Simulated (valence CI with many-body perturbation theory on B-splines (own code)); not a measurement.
## E1 transitions of Cm81+

Method: relativistic CI+MBPT: five valence electrons over a frozen Dirac-Fock core [Ne], radial functions for each j: 9 s, 9 p, 8 d, 6 f, 3 g, 1 h, with the one-electron correlation potential Σ1, the two-electron term Σ2, the three-electron term Σ3, Breit, model QED; selected CI, second order for the rest (own B-spline code, finite nucleus).

The last digits are not significant, and no measured levels were compared; by estimate large intervals hold to a few tenths of a per cent, small ones and those within an open d or f shell to about a per cent. Among the levels kept, up to 620 cm⁻¹ of a level comes from second order outside the variational space, and about a tenth of that is noise between levels of different J, which matters for small intervals.

Lines 151 to 200 of 219 in falling wavelength, among levels below 168.85 Ry, chosen from the strongest by gf and those to the six lowest levels. Wavelengths and rates use the calculated energies. Electric multipoles are in the length gauge, E1 and E2 with the static RPA response of the core. Weak lines are less certain than strong ones. Lines between different terms over intervals too small for the method are left out, as are lines whose strength nearly cancels. The highest levels of a list are the least certain.

Levels are named by their leading jj configuration (3d3/2^4 stands for four electrons in 3d with j = 3/2), which in mixed levels can hold well under half, so a name can repeat and another be missing. Letters in brackets count levels of one name in rising energy.

```csv
λ vac (nm),Upper,Lower,A (s⁻¹),S (a.u.) with core polarisation,S without
1.878,(3s^2 3p1/2 3d3/2 3d5/2) J=7/2 [a],(3s 3p1/2^2 3p3/2^2) J=5/2,3.74e+10,9.78e-04,9.87e-04
1.871,(3s 3p1/2^2 3p3/2 3d5/2) J=3/2 [b],(3s 3p1/2^2 3p3/2^2) J=5/2,6.22e+10,8.04e-04,8.12e-04
1.843,(3s^2 3p1/2 3p3/2^2) J=5/2,(3s^2 3p1/2^2 3d5/2) J=5/2,3.72e+08,6.90e-06,6.99e-06
1.793,(3s^2 3p1/2 3d3/2 3d5/2) J=7/2 [b],(3s^2 3p1/2 3p3/2 3d3/2) J=5/2 [a],2.87e+10,6.53e-04,6.60e-04
1.401,(3s 3p1/2^2 3d3/2^2) J=3/2,(3s^2 3p1/2 3p3/2^2) J=1/2,1.17e+06,6.36e-09,6.44e-09
1.367,(3s 3p1/2^2 3d3/2^2) J=3/2,(3s^2 3p1/2 3p3/2^2) J=5/2,2.94e+07,1.48e-07,1.50e-07
1.345,(3s 3p1/2^2 3d3/2^2) J=5/2,(3s^2 3p1/2 3p3/2^2) J=5/2,1.35e+07,9.70e-08,9.81e-08
1.345,(3s 3p1/2^2 3d3/2^2) J=3/2,(3s^2 3p1/2 3p3/2^2) J=3/2,4.03e+05,1.94e-09,1.94e-09
1.333,(3s 3p1/2^2 3d3/2^2) J=1/2,(3s^2 3p1/2 3p3/2^2) J=1/2,1.34e+04,3.14e-11,3.09e-11
1.324,(3s 3p1/2^2 3d3/2^2) J=5/2,(3s^2 3p1/2 3p3/2^2) J=3/2,9.84e+07,6.76e-07,6.83e-07
1.309,(3s^2 3p1/2 3p3/2^2) J=3/2,(3s^2 3p1/2^2 3d3/2) J=3/2,3.89e+06,1.72e-08,1.70e-08
1.288,(3s^2 3p1/2 3p3/2^2) J=5/2,(3s^2 3p1/2^2 3d3/2) J=3/2,7.32e+09,4.63e-05,4.69e-05
1.282,(3s 3p1/2^2 3d3/2^2) J=1/2,(3s^2 3p1/2 3p3/2^2) J=3/2,9.80e+07,2.04e-07,2.06e-07
1.259,(3s^2 3p1/2 3p3/2^2) J=1/2,(3s^2 3p1/2^2 3d3/2) J=3/2,5.53e+08,1.09e-06,1.11e-06
0.9946,(3s 3p1/2^2 3p3/2 3d3/2) J=5/2 [a],(3s^2 3p1/2^2 3d5/2) J=5/2,4.83e+08,1.41e-06,1.41e-06
0.9928,(3s 3p1/2^2 3p3/2 3d3/2) J=3/2 [a],(3s^2 3p1/2^2 3d5/2) J=5/2,5.08e+08,9.82e-07,9.94e-07
0.9821,(3s 3p1/2^2 3p3/2 3d3/2) J=7/2,(3s^2 3p1/2^2 3d5/2) J=5/2,7.85e+10,2.94e-04,2.97e-04
0.9655,(3s 3p1/2^2 3p3/2 3d3/2) J=3/2 [b],(3s^2 3p1/2^2 3d5/2) J=5/2,1.02e+10,1.81e-05,1.83e-05
0.9609,(3s^2 3p1/2 3d3/2^2) J=5/2,(3s^2 3p1/2^2 3d5/2) J=5/2,1.34e+10,3.52e-05,3.56e-05
0.9346,(3s 3p1/2^2 3p3/2 3d3/2) J=5/2 [b],(3s^2 3p1/2^2 3d5/2) J=5/2,5.13e+09,1.24e-05,1.25e-05
0.8915,(3s^2 3p1/2 3d3/2^2) J=3/2,(3s^2 3p1/2^2 3d5/2) J=5/2,1.44e+10,2.02e-05,2.05e-05
0.8071,(3s 3p1/2^2 3p3/2 3d3/2) J=5/2 [a],(3s^2 3p1/2^2 3d3/2) J=3/2,7.27e+10,1.13e-04,1.15e-04
0.8059,(3s 3p1/2^2 3p3/2 3d3/2) J=3/2 [a],(3s^2 3p1/2^2 3d3/2) J=3/2,5.95e+11,6.15e-04,6.21e-04
0.8050,(3s 3p1/2^2 3p3/2 3d5/2) J=5/2,(3s^2 3p1/2^2 3d5/2) J=5/2,2.17e+12,3.35e-03,3.39e-03
0.8047,(3s 3p1/2^2 3p3/2^2) J=5/2,(3s^2 3p1/2^2 3p3/2) J=3/2,3.24e+12,5.00e-03,5.05e-03
0.8035,(3s 3p1/2^2 3p3/2 3d3/2) J=1/2 [a],(3s^2 3p1/2^2 3d3/2) J=3/2,7.96e+10,4.08e-05,4.12e-05
0.8002,(3s 3p1/2^2 3p3/2 3d5/2) J=7/2 [a],(3s^2 3p1/2^2 3d5/2) J=5/2,3.83e+11,7.75e-04,7.83e-04
0.7970,(3s 3p1/2^2 3p3/2 3d5/2) J=3/2 [a],(3s^2 3p1/2^2 3d5/2) J=5/2,1.57e+12,1.57e-03,1.59e-03
0.7904,(3s 3p1/2^2 3p3/2 3d5/2) J=7/2 [b],(3s^2 3p1/2^2 3d5/2) J=5/2,8.73e+12,1.70e-02,1.72e-02
0.7885,(3s^2 3p1/2 3p3/2 3d3/2) J=3/2 [a],(3s^2 3p1/2^2 3p3/2) J=3/2,4.12e+12,3.99e-03,4.03e-03
0.7878,(3s 3p1/2^2 3p3/2 3d3/2) J=3/2 [b],(3s^2 3p1/2^2 3d3/2) J=3/2,4.48e+12,4.32e-03,4.37e-03
0.7848,(3s^2 3p1/2 3d3/2^2) J=5/2,(3s^2 3p1/2^2 3d3/2) J=3/2,3.88e+12,5.56e-03,5.62e-03
0.7837,(3s 3p1/2^2 3p3/2^2) J=1/2,(3s^2 3p1/2^2 3p3/2) J=3/2,4.89e+12,2.32e-03,2.35e-03
0.7824,(3s^2 3p1/2 3d3/2 3d5/2) J=5/2 [a],(3s^2 3p1/2^2 3d5/2) J=5/2,1.21e+12,1.72e-03,1.73e-03
0.7816,(3s^2 3p1/2 3p3/2 3d3/2) J=5/2 [a],(3s^2 3p1/2^2 3p3/2) J=3/2,6.68e+06,9.44e-09,8.79e-09
0.7802,(3s^2 3p1/2 3d3/2 3d5/2) J=7/2 [a],(3s^2 3p1/2^2 3d5/2) J=5/2,7.51e+11,1.41e-03,1.42e-03
0.7791,(3s 3p1/2^2 3p3/2 3d5/2) J=3/2 [b],(3s^2 3p1/2^2 3d5/2) J=5/2,5.60e+12,5.23e-03,5.29e-03
0.7785,(3s^2 3p1/2 3p3/2 3d3/2) J=1/2 [a],(3s^2 3p1/2^2 3p3/2) J=3/2,1.51e+11,7.03e-05,7.10e-05
0.7784,(3s 3p1/2^2 3p3/2 3d3/2) J=1/2 [b],(3s^2 3p1/2^2 3d3/2) J=3/2,1.09e+13,5.07e-03,5.12e-03
0.7773,(3s^2 3p1/2 3p3/2 3d3/2) J=3/2 [b],(3s^2 3p1/2^2 3p3/2) J=3/2,3.54e+12,3.28e-03,3.32e-03
0.7764,(3s^2 3p1/2 3d3/2 3d5/2) J=5/2 [b],(3s^2 3p1/2^2 3d5/2) J=5/2,2.29e+12,3.18e-03,3.21e-03
0.7735,(3s^2 3p1/2 3d3/2 3d5/2) J=3/2 [a],(3s^2 3p1/2^2 3d5/2) J=5/2,4.02e+11,3.67e-04,3.72e-04
0.7671,(3s 3p1/2^2 3p3/2 3d3/2) J=5/2 [b],(3s^2 3p1/2^2 3d3/2) J=3/2,3.39e+13,4.53e-02,4.58e-02
0.7524,(3s^2 3p1/2 3p3/2 3d3/2) J=5/2 [b],(3s^2 3p1/2^2 3p3/2) J=3/2,3.20e+13,4.03e-02,4.08e-02
0.7455,(3s^2 3p1/2 3d3/2 3d5/2) J=5/2 [c],(3s^2 3p1/2^2 3d5/2) J=5/2,5.58e+13,6.84e-02,6.92e-02
0.7443,(3s^2 3p1/2 3d3/2 3d5/2) J=7/2 [b],(3s^2 3p1/2^2 3d5/2) J=5/2,4.69e+13,7.64e-02,7.74e-02
0.7436,(3s^2 3p1/2 3p3/2 3d3/2) J=1/2 [b],(3s^2 3p1/2^2 3p3/2) J=3/2,4.73e+13,1.92e-02,1.94e-02
0.7412,(3s^2 3p1/2 3d3/2^2) J=1/2,(3s^2 3p1/2^2 3d3/2) J=3/2,4.52e+13,1.82e-02,1.84e-02
0.7411,(3s^2 3p1/2 3p3/2 3d3/2) J=3/2 [c],(3s^2 3p1/2^2 3p3/2) J=3/2,7.12e+13,5.72e-02,5.79e-02
0.7399,(3s^2 3p1/2 3d3/2 3d5/2) J=3/2 [b],(3s^2 3p1/2^2 3d5/2) J=5/2,5.60e+13,4.48e-02,4.53e-02
```

The run behind this needed 5 min on one thread of Intel Xeon Platinum 8259CL (Skylake/Cascade Lake). The host was shared with other jobs.
